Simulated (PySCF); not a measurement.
Vertical excitations of a molecule C2H3BF2O from TDDFT-PBE0/def2-SVPD in PySCF, as energy in eV (oscillator strength): 6.78 (0.391), 7.21 (0.012), 7.40 (0.000), 7.91 (0.020), 7.96 (0.002), 8.49 (0.040), 8.63 (0.016), 8.90 (0.007), 9.00 (0.032), 9.10 (0.002). Lowest triplet (TDA): 4.04 eV. The structure is a stationary point at PBE0-D3(BJ)/def2-SVP. One conformer was computed; it need not be the lowest.

Identify the compound among the candidates.
(A) OB(F)/C=C/F
(B) FB1OC[C@H]1F
(C) O=CCB(F)F
(D) C=C(F)B(O)F

A, OB(F)/C=C/F
